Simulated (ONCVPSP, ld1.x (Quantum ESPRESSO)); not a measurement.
Hardness and transferability of assorted potentials

Generated with ld1.x 7.5 (TM, RRKJ, ultrasoft, PAW), atompaw 4.2 or ONCVPSP 4.0.1. The cutoff is in Ry: for ld1.x and atompaw files where the sum of valence levels is converged to 10 mRy in a Bessel basis, for ONCV files where the hardest occupied wave has 1 mHa per electron of residual kinetic energy. The error is the largest all-electron minus pseudo excitation energy over each file’s own four to seven test configurations (ionisations up to +4, promotions, holes and added fractions of an electron), all of which were solved. The labels leave out finer settings (local radius, basis sizes, second energies), which also bear on the numbers. Spin-polarised tests are not counted. The rows are a selection from randomly drawn settings: files with unsolved tests, undetermined cutoffs or missed reference levels are left out.

A true bound ghost makes a file unfit for plane-wave use even where its test errors are small: the radial tests pick states by their node count and pass the ghost by.

| element | potential | cutoff (Ry) | largest error (meV) | bound ghosts |
| --- | --- | --- | --- | --- |
| Mo | ONCV, PBE, scalar-relativistic, rc 1.25/2.10/1.25 (spd), local d, core correction yes, reference 4s2 4p6 4d5, qcut 4.8/5.2/8.7, projectors 3/2/0 | 269 | +5.4 | none |
| Ru | ONCV, LDA (Perdew-Wang 92), fully relativistic, rc 1.85/1.60/1.45 (spd), local smoothed, core correction no, reference 4s2 4p6 4d7 5s1, qcut 7.6/7.6/7.5, projectors 2/3/2 | 48 | +6.2 | none |
| Ag | ONCV, PBEsol, scalar-relativistic, rc 1.40/1.55/1.85 (spd), local smoothed, core correction yes, reference 4s2 4p6 4d10 5s1, qcut 11.3/8.3/9.5, projectors 2/2/2 | 76 | -124 | none |
| Os | TM, LDA (PZ), fully relativistic, rc 2.35/2.45/1.85 (spd), local smoothed, core correction no, reference 5d6 6s1 6p0 | 35 | -58 | s, p3/2, p1/2 |
| Ir | ONCV, PBE, scalar-relativistic, rc 1.50/1.80/2.45 (spd), local smoothed, core correction yes, reference 5s2 5p6 5d7 6s1, qcut 8.9/7.8/5.7, projectors 2/2/2 | 56 | -6.9 | none |
| Cm | ONCV, PBEsol, scalar-relativistic, rc 2.25/1.75/2.50 (spd), local smoothed, core correction no, reference 6s2 6p6 6d1 7s1, qcut 4.9/4.5/3.6, projectors 2/2/2 | 78 | -55 | s |
| No | ONCV, PBE, fully relativistic, rc 2.25/2.25/2.05/0.90 (spdf), local smoothed, core correction yes, reference 5f14 6s2 6p6 7s1, qcut 5.2/7.7/4.7/10.9, projectors 2/3/2/2 | 470 | -32 | s |

(1) Fill in the row for Zn: ONCV, LDA (Perdew-Zunger), fully relativistic, rc 1.10/1.10/1.00 (spd), local smoothed, core correction yes, reference 3s2 3p6 3d10 4s2, qcut 11.7/11.5/18.7, projectors 3/2/2.

Results:

(1) cutoff 233 Ry, largest error +24 meV, bound ghosts: s.

Cost: 8 timed runs behind this took 3 to 10 s of wall time each (median 5.9 s), on one thread (processor not recorded).
